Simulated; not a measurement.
Calculated with an electronic-structure code (gas phase, PBE0-D4/def2-TZVP geometries, no zero-point term in ΔE). CCSD(T)/CBS adds triple-zeta CCSD(T) − MP2 to the extrapolated MP2 energy (def2 sets, frozen cores). This one scheme is used for every species. DFT in def2-TZVPP. One conformer a species, not always the lowest.

Consider the ligand exchange at a B–N bond: `CNB(F)[SiH2]Cl` + NH₃ → `NB(F)[SiH2]Cl` + CH₃NH₂.

`CNB(F)[SiH2]Cl`:

Z-matrix (Å, degrees):
```
C
N 1 1.447
H 1 1.093 2 111.2
H 1 1.093 2 111.2 3 120.8
H 1 1.089 2 109.3 3 -119.6
B 2 1.385 1 126.8 3 119.7
H 2 1.009 1 115.4 3 -60.3
Si 6 2.024 2 120.3 1 179.9
F 6 1.345 2 119.8 1 -0.0
Cl 8 2.080 6 107.4 2 0.2
H 8 1.486 6 113.6 2 -117.8
H 8 1.486 6 113.6 2 118.2
```

NH₃:

Z-matrix (Å, degrees):
```
N
H 1 1.013
H 1 1.013 2 107.1
H 1 1.013 2 107.1 3 -114.5
```

`NB(F)[SiH2]Cl`:

```xyz
9

N    -0.579    0.524    1.421
B    -0.737    0.431    0.047
F    -1.818    0.978   -0.529
Si    0.642   -0.516   -1.100
Cl    2.133   -1.222    0.162
H     0.216    0.128    1.893
H    -1.243    0.987    2.021
H     0.092   -1.689   -1.826
H     1.294    0.380   -2.089
```

CH₃NH₂:

Cartesian coordinates in Å:
```
C 0.252 0.290 0.418
N -0.433 -0.155 -0.783
H 0.544 -0.507 1.117
H -0.386 0.991 0.961
H 1.157 0.835 0.138
H -1.281 -0.654 -0.546
H 0.147 -0.799 -1.306
```

| species | PBE energy (Eh) |
| --- | --- |
| `CNB(F)[SiH2]Cl` | -970.51459 |
| NH₃ | -56.51059 |
| `NB(F)[SiH2]Cl` | -931.25365 |
| CH₃NH₂ | -95.76706 |

(1) Work out ΔE.

Largest T1 diagnostic among the species: 0.012.

## Answers

(1) ΔE = (-931.25365) + (-95.76706) − (-970.51459) − (-56.51059) = 0.00447 Eh = +11.7 kJ/mol. CCSD(T)/CBS gives +15.4 kJ/mol.

The D4 term adds +3.8 kJ/mol with B3LYP and +2.4 kJ/mol with PBE0; it sums over pairs of atoms, weighted by their polarisabilities, and B3LYP, whose exchange is more repulsive, gets the larger term. In def2-TZVPP, CCSD(T) changes the Hartree–Fock value by +9.6 kJ/mol (the triples alone add +1.7 kJ/mol) and MP2 changes it by +10.5 kJ/mol.

B3LYP here is the variant with VWN-RPA as its local correlation; programs differ in this.

Wall-clock times of runs on species here (4 to 12 atoms): PBE0-D4/def2-TZVPP single point (4 runs), 0.46 to 3.2 s each on 2 to 4 threads, plus one NVIDIA H100 GPU for one of the runs; CCSD(T)/def2-TZVPP single point (4 runs), 1.6 s to 1.9 min each on 2 to 4 threads, plus one NVIDIA H100 GPU for one of the runs; PBE0-D4/def2-TZVP relaxation (4 runs), 2.4 to 25 s each on 2 to 4 threads, plus one NVIDIA H100 GPU for one of the runs; PBE0-D4/def2-TZVP vibrational analysis (2 runs), 7.5 to 25 s each on 2 threads. They ran on AMD EPYC 7R13 or Arm Neoverse V1 (where recorded). Some hosts and some GPUs were shared with other jobs. The program was a development build.
